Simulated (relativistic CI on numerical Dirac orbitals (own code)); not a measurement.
# Energy levels of Og⁸⁷⁺

Method of calculation: Dirac-Coulomb-Breit CI, KLI orbitals optimised for each configuration, model QED (radiative potential, 1s self-energy scaled to tabulated hydrogen-like ionisation energies up to Z = 110 and extrapolated), unscaled Slater integrals (own radial code, finite nucleus).

Configuration list (outside the closed core [Ar] 3d10): 4s²4p, 4s²4d, 4s4p², 4s²4f, 4p³, 4s4p4d, 4s4p4f, 4p4d², 4s4d², 4p4f², 4p²4d, 4s4d4f, 4s²5s, 4p²4f, 4s4f², 4s²5p. Levels of other configurations are missing.

The lowest level is 4s²4p ²P°1/2, with 100 % of that term; Hund's rules for 4s²4p give ²P° with J = 1/2, in agreement.

```tsv
No.	Configuration	Term	J	E (Ry)	%	jj configuration (%)
1	4s²4p	²P°	1/2	0.000	100	4p1/2 (100)
2	4s4p²(3P)	⁴P	1/2	16.414	46	4s 4p1/2^2 (100)
3	4s²4p	²P°	3/2	97.834	99	4p3/2 (99)
4	4s4p²(3P)	⁴P	3/2	112.021	86	4s 4p1/2 4p3/2 (100)
5	4s4p²(1D)	²D	5/2	113.347	65	4s 4p1/2 4p3/2 (100)
6	4s4p²(1D)	²D	3/2	114.896	53	4s 4p1/2 4p3/2 (96)
7	4s4p²(3P)	²P	1/2	115.167	67	4s 4p1/2 4p3/2 (100)
8	4s²4d	²D	3/2	122.352	95	4d3/2 (95)
9	4p³	²P°	3/2	131.270	47	4p3/2 (94)
10	4s4p4d	⁴F°	3/2	135.207	74	4s 4p1/2 4d3/2 (98)
11	4s4p4d	²F°	5/2	136.547	38	4s 4p1/2 4d3/2 (100)
12	4s4p4d	⁴D°	1/2	138.464	52	4s 4p1/2 4d3/2 (100)
13	4s²4d	²D	5/2	138.491	99	4d5/2 (99)
14	4s4p4d	²P°	3/2	138.859	32	4s 4p1/2 4d3/2 (96)
15	4s4p4d	⁴P°	5/2	152.768	38	4s 4p1/2 4d5/2 (100)
16	4s4p4d	²F°	7/2	153.897	41	4s 4p1/2 4d5/2 (99)
17	4p²(1S)4d	²D	3/2	154.094	43	4p1/2^2 4d3/2 (99)
18	4s4p4d	²F°	5/2	154.687	49	4s 4p1/2 4d5/2 (99)
19	4s4p4d	²P°	3/2	154.895	40	4s 4p1/2 4d5/2 (99)
20	4s²4f	²F°	5/2	162.636	99	4f5/2 (99)
21	4s²4f	²F°	7/2	168.011	99	4f7/2 (99)
22	4p²(1S)4d	²D	5/2	171.505	36	4p1/2^2 4d5/2 (97)
23	4s4p4f	⁴G	5/2	176.661	67	4s 4p1/2 4f5/2 (99)
24	4s4p4f	²G	7/2	177.896	37	4s 4p1/2 4f5/2 (99)
25	4s4p4f	²D	5/2	178.578	31	4s 4p1/2 4f5/2 (99)
26	4s4p4f	⁴F	3/2	178.654	46	4s 4p1/2 4f5/2 (100)
27	4s4p4f	⁴D	7/2	182.342	39	4s 4p1/2 4f7/2 (100)
28	4s4p4f	²G	9/2	183.578	42	4s 4p1/2 4f7/2 (100)
29	4s4p4f	²G	7/2	183.916	43	4s 4p1/2 4f7/2 (99)
30	4s4p4f	²D	5/2	184.186	42	4s 4p1/2 4f7/2 (97)
```

Energies count from the lowest computed level; ° marks odd parity. Percentages are summed over parent terms; the parents shown are those of the largest component, closed shells are left out there. Filled j subshells are mostly left out of the jj labels.

The mean weight of the leading LS term, summed over parents, in these 30 levels is 58 %, and that of the leading jj configuration (from the same eigenvectors) 99 %, so jj coupling describes them better and the LS labels are nominal.

At this charge energies of transitions that change n are usually good to better than 1 %, and those within a shell (Δn = 0) to a few per cent.

LS names give the leading component of a level, which can be under half, so a name can repeat, a term be missing and a line seem to break the LS rules.

The calculation behind this took 0.89 s of wall time on one thread (processor not recorded).
